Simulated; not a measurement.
Cartesian coordinates in Å:
```
C 0.341 0.093 3.546
C -0.589 -0.921 2.894
C -0.527 -2.262 3.612
C -0.346 -1.054 1.386
C 1.028 -1.575 1.002
S 1.282 -1.852 -0.764
C 1.193 -0.168 -1.423
C -0.155 0.205 -2.016
C -0.249 1.652 -2.495
C 0.728 1.956 -3.622
C -1.675 1.969 -2.924
H 0.063 0.262 4.589
H 1.379 -0.251 3.539
H 0.305 1.057 3.031
H -1.613 -0.541 2.999
H 0.486 -2.674 3.609
H -1.189 -2.997 3.144
H -0.829 -2.158 4.657
H -1.102 -1.717 0.954
H -0.497 -0.071 0.927
H 1.821 -0.914 1.361
H 1.208 -2.558 1.446
H 1.978 -0.105 -2.179
H 1.474 0.520 -0.619
H -0.936 0.022 -1.273
H -0.375 -0.469 -2.853
H 0.000 2.302 -1.644
H 0.619 2.988 -3.966
H 1.768 1.820 -3.318
H 0.541 1.300 -4.480
H -2.385 1.789 -2.114
H -1.774 3.013 -3.234
H -1.971 1.342 -3.771
```

Charge 0, multiplicity 1.

Problem. List the ωB97M-V/def2-TZVPP orbital energies in eV (the Gaussian-basis code of the program). (Estimate.)

Solution. Computed: Occupied: -2426.31, -281.98, -281.96, -281.56, -281.51, -281.32, -281.23, -281.10, -281.07, -281.05, -281.03, -220.25, -163.38, -163.29, -163.14, -26.01, -25.64, -24.72, -23.37, -21.93, -21.90, -21.82, -20.45, -18.96, -18.38, -17.98, -16.13, -15.71, -15.61, -14.96, -14.92, -14.75, -14.22, -13.98, -13.49, -13.23, -13.12, -12.87, -12.61, -12.51, -12.22, -12.06, -11.62, -11.59, -11.42, -11.37, -10.98, -10.44, -8.34. Lowest empty: 2.22, 2.57, 2.88, 3.07, 3.33, 3.63, 3.70, 3.83.

Wall times of runs on this molecule (33 atoms): B97M-V/def2-TZVPP single point, 3.6 s; wB97M-V/def2-TZVPP single point, 5 s. They ran on one NVIDIA H100 GPU, with 11 threads of AMD EPYC 7R13. The hosts were shared, and the program was a development build.
